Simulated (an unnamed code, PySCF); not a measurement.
Reaction R1 + R2 → P1, each structure at its B3LYP-D3(BJ)/def2-TZVP stationary point, reached from a drawn start (curvature not checked).
R1, F4H2OSi (SMILES F[Si](F)(F)F.O) (charge 0, multiplicity 1):
```xyz
8

Si     0.7739     0.6262     0.5071
F      1.6939     1.5932     1.3456
F      1.7068    -0.1424    -0.4872
F     -0.2681     1.5408    -0.2333
F      0.0827    -0.3336     1.5423
O     -0.9478    -1.0762    -0.9518
H     -1.4119    -1.6606    -0.3426
H     -1.6296    -0.5473    -1.3801
```
P1, F4H4O2Si (SMILES F[Si](F)(F)F.O.O) (charge 0, multiplicity 1):
```tsv
atom	x (Å)	y (Å)	z (Å)
Si	0.0573	0.0276	0.8336
F	0.9457	0.9987	1.7049
F	0.9987	-0.8722	-0.0396
F	-0.9989	0.8739	0.0420
F	-0.6991	-0.8826	1.8780
O	-1.7070	-1.7828	-0.6633
H	-2.1577	-2.2515	0.0475
H	-2.3516	-1.1561	-1.0098
O	1.5922	1.7313	-1.0013
H	2.1421	2.2339	-0.3905
H	2.1785	1.0798	-1.4015
```
R2, H2O (SMILES O) (charge 0, multiplicity 1):
| atom | x (Å) | y (Å) | z (Å) |
|---|---|---|---|
| O | 0.0000 | 0.0000 | 0.3896 |
| H | 0.0000 | 0.7650 | -0.1949 |
| H | 0.0000 | -0.7650 | -0.1949 |

P less R. No zero-point or thermal terms. One arrangement of each flexible species, with no search for the lowest. No counterpoise correction.

Run with the unnamed code with Gaussian orbitals; PySCF for the D3/D4 terms. All values are computed, each at the level named.

Task: One of these levels gives -16.3 kJ/mol for the reaction energy. Name it.
A) BLYP/def2-TZVPPD
B) HF/aug-cc-pV(T+d)Z
C) r2SCAN-D4/def2-TZVPPD
D) PBE/def2-TZVPPD

Result: C, r2SCAN-D4/def2-TZVPPD. The others give -5.5 (HF/aug-cc-pV(T+d)Z), -8.5 (PBE/def2-TZVPPD), -2.6 (BLYP/def2-TZVPPD)
